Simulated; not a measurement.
The numbers below are computed, except where a source is named.
Q: Valence configurations of Np2+ (all share [Rn]). Level of theory: Dirac Kohn-Sham, BLYP, spin-unpolarised, spherical densities, point nucleus; open shells fill j = l - 1/2 first (a radial shooting solver on a logarithmic mesh with Libxc functionals). Order these by energy: 5f2 7s2 7p1; 5f3.5 6d0.5 7p1; 5f4.5 7s0.5; 5f3 7s2; 5f4.5 7p0.5; 5f4 7s1; 5f4.5 6d0.5; 5f3 6d2; 5f1 6d2 7s2; 5f5.

A: From the lowest, in eV above it: 5f5 0.000; 5f4.5 7s0.5 0.242; 5f4.5 6d0.5 0.647; 5f4 7s1 1.299; 5f4.5 7p0.5 2.180; 5f3 6d2 5.662; 5f3 7s2 6.196; 5f3.5 6d0.5 7p1 7.381; 5f2 7s2 7p1 20.054; 5f1 6d2 7s2 23.836. NIST lists [Rn] 5f5 as the ground configuration; this level of theory agrees among the configurations tried. The energies are those of spherical spin-averaged densities, not of single terms.

Timing: 10 timed runs behind this needed 0.2 to 0.23 s of wall time each (median 0.22 s), on one thread (processor not recorded).
